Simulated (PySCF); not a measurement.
C7H13OP.
Numbering: `[CH3:1][CH2:2][P:3]1[CH2:4][CH2:5][C:6](=[O:7])[CH2:8][CH2:9]1`

Geometry (GFN2-xTB, Å), atoms numbered from 1 in this order:
```
atom  x, y, z in Å
C1     3.119   -0.432   -0.336
C2     2.019    0.556    0.028
P3     0.465    0.241   -0.949
C4    -0.631    1.480   -0.095
C5    -2.100    1.149   -0.370
C6    -2.477   -0.184    0.238
O7    -3.329   -0.290    1.084
C8    -1.699   -1.371   -0.283
C9    -0.202   -1.218   -0.002
H10    4.036   -0.200    0.203
H11    3.327   -0.392   -1.403
H12    2.822   -1.448   -0.085
H13    2.341    1.573   -0.212
H14    1.800    0.512    1.099
H15   -0.439    1.477    0.983
H16   -0.402    2.477   -0.479
H17   -2.263    1.101   -1.449
H18   -2.749    1.921    0.050
H19   -1.857   -1.447   -1.362
H20   -2.083   -2.276    0.192
H21   -0.027   -1.086    1.070
H22    0.320   -2.122   -0.327
```

NICS is the negative of the GIAO shielding at a point without a nucleus: at the ring centre (0) and 1 Å above and below it (1); zz is the component along the ring normal. Level: GIAO PBE0/pcSseg-1 (PySCF, non-relativistic, gas phase) on the GFN2-xTB geometry, one conformer.

Ring bond lengths (Å), with Mayer bond orders in brackets: P3–C4 1.862 (0.93), C4–C5 1.530 (1.02), C5–C6 1.512 (0.97), C6–C8 1.512 (0.97), C8–C9 1.531 (1.03), C9–P3 1.863 (0.93).

**Question.** Give the NICS values of each ring in ppm.

**Answer.** 
```tsv
ring	type	NICS(0)	NICS(1), two faces	NICS(1)zz, two faces	rms pucker (Å)	centre to ring atoms, mean (Å)
P3–C4–C5–C6–C8–C9	6-membered ring with P; formal bonds all single	-1.5	-1.1 / -3.0	5.2 / 2.2	0.29	1.55
```

**Question.** What can be read from them?

**Answer.** 
- P3–C4–C5–C6–C8–C9: mean NICS(1)zz 3.7 ppm, deshielded. C4, C5, C8, C9 have four or more neighbours; no verdict on aromaticity is drawn.

**Question.** What are the shieldings of the ring atoms and their hydrogens in the same run (means over atoms taken as equivalent)?

**Answer.** 
```tsv
atoms	environment	σ isotropic (ppm)
P3	phosphine phosphorus	380.7
C4 (×2)	sp3 carbon bound to phosphorus	152.4
C5 (×2)	sp3 carbon next to a carbonyl	144.0
C6	ketone carbonyl carbon	-27.8
H15 (×4)	methylene hydrogen	29.91
H17 (×4)	methylene hydrogen	29.19
```

The PBE0/pcSseg-1 NMR shielding run behind this (22 atoms in its input) needed 2.3 min of wall time on one thread (processor not recorded).
